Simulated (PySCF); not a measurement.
Compound: C2H2BrF.
Atom-mapped SMILES: `[F:1]/[CH:2]=[CH:3]/[Br:4]` (hydrogens: H5 on C2; H6 on C3)

Structure used (PBE0-D3(BJ)/def2-SVP), in Å, numbered top down from 1:
```xyz
6
C2H2BrF angstrom
F     -1.539    0.249    0.968
C     -0.578   -0.313    0.248
C      0.476    0.386   -0.164
Br     1.833   -0.391   -1.187
H     -0.745   -1.374    0.039
H      0.599    1.445    0.070
```

The closed-shell ground state was solved at several levels (PySCF, density fitting, gas phase). The calculation is non-relativistic and has no spin–orbit coupling, an omission that weighs most on bromine.

| level | basis functions | HOMO (eV) | LUMO (eV) | gap (eV) | dipole (D) |
| --- | --- | --- | --- | --- | --- |
| CAM-B3LYP/def2-SVPD | 120 | -8.70 | 0.63 | 9.33 | 0.20 |
| B3LYP/pcJ-1 (pcSseg-1 on Br) | 142 | -7.05 | -0.42 | 6.63 | 0.24 |

(1) What might PBE0/pcSseg-1 (102 basis functions) give for the same quantities?

(2) Over all these levels, which gives the widest orbital gap and which the narrowest?

(3) How far do the dipole and the HOMO energy spread over the levels?

Answers

(1) HOMO -7.32 eV, LUMO -0.21 eV, gap 7.11 eV, dipole 0.24 D.

(2) CAM-B3LYP/def2-SVPD (range-separated hybrid) has the widest, 9.33 eV, and B3LYP/pcJ-1 (pcSseg-1 on Br) (global hybrid, 20 % exact exchange) the narrowest, 6.63 eV. Functional and basis both differ between the two, so the spread mixes both effects.

(3) The dipole runs from 0.20 to 0.24 D (mean 0.23 D) and the HOMO from -8.70 to -7.05 eV.

Timing: 3 timed runs behind this (inputs of 6 atoms) took 5.5 to 15 s of wall time each, on one thread (processor not recorded). Of these: PBE0/pcSseg-1 NMR shielding, 5.5 s; TDDFT CAM-B3LYP/def2-SVPD, 15 s. The times give a sense of scale, and aren't a controlled comparison.
